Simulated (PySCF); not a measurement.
Species: C6H5BrO2S.
Bonds: C1–O2, O2–C3, C3–C4 (aromatic), C4–C5 (aromatic), C5–S6 (aromatic), S6–C7 (aromatic), C7–C8, C8–O9 (double), C8–Br10, C3–C7 (aromatic). Hydrogens: H11, H12, H13 on C1; H14 on C4; H15 on C5.

Computed with PySCF at PBE0/pcSseg-1, non-relativistic, on one gas-phase PBE0-D3(BJ)/def2-SVP geometry that isn't relaxed in the solvent. The solvent is an IEF-PCM continuum (van der Waals radii × 1.2). Specific hydrogen bonds and non-electrostatic terms are outside this model. Spin–orbit coupling is left out although an atom past zinc is present.

Gas phase at PBE0/pcSseg-1: HOMO -7.06 eV, LUMO -2.06 eV, dipole 6.23 D.

Q: What does the continuum do to the energy, the frontier levels and the dipole at PBE0/pcSseg-1 in cyclohexane?

A: 
```tsv
solvent	ε	E(solvent) − E(gas) (kcal/mol)	polarisation term (kcal/mol)	distortion of the solute (kcal/mol)	HOMO (eV)	LUMO (eV)	dipole (D)
cyclohexane	2.017	-3.26	-3.57	0.31	-7.02	-2.06	7.08
```

The first energy column is the sum of the next two and covers electrostatics alone.

Q: Which radius a makes the point-dipole formula ΔE = −[(ε − 1)/(2ε + 1)]·μ²/a³ give the value in cyclohexane, with the gas-phase dipole?

A: μ = 2.452 au and |ΔE| = 0.00520 Eh give a = 3.26 Å; the farthest nucleus lies 4.23 Å from the centroid of the nuclei, so such a sphere wouldn't even hold the nuclei. The formula assumes a rigid point dipole at the centre of a sphere.

Q: Which ESP-fitted charges (PBE0/pcSseg-1) respond most in cyclohexane (means over atoms taken as equivalent)?

A: 
```csv
atoms,environment,gas (e),solvent (e),change
O9,carbonyl oxygen,-0.347,-0.371,-0.024
Br10,bromine bonded to C,-0.126,-0.138,-0.012
C7,substituted aromatic carbon,-0.373,-0.385,-0.012
C3,aromatic carbon bearing oxygen,+0.683,+0.694,+0.011
H15,aromatic hydrogen,+0.222,+0.233,+0.011
H14,aromatic hydrogen,+0.251,+0.262,+0.011
C8,acyl halide carbon,+0.394,+0.404,+0.010
O2,aryl ether oxygen,-0.235,-0.244,-0.009
```

Q: How do the nuclear quadrupole coupling constants eQVzz/h respond in cyclohexane?

A: 
| nucleus | Q (barn) | gas (MHz) | solvent (MHz) | η gas | η solvent |
| --- | --- | --- | --- | --- | --- |
| 17O at O2 | -0.0256 | -11.52 | -11.41 | 0.53 | 0.51 |
| 33S at S6 | -0.06781 | -30.37 | -30.55 | 0.61 | 0.62 |
| 17O at O9 | -0.0256 | 7.98 | 7.83 | 0.29 | 0.24 |
| 79Br at Br10 | 0.313 | 457.30 | 453.56 | 0.13 | 0.13 |

Time: 69 s wall; peak memory 1.3 GiB. Hardware: an Arm Neoverse V1 with one thread (shared host). This is the whole shielding run at PBE0/pcSseg-1 in cyclohexane, SCF included.

Shape of the structure used: `[CH3:1][O:2][c:3]1[cH:4][cH:5][s:6][c:7]1[C:8](=[O:9])[Br:10]`: C1–O2–C3–C4 0°, S6–C7–C8–O9 180°.
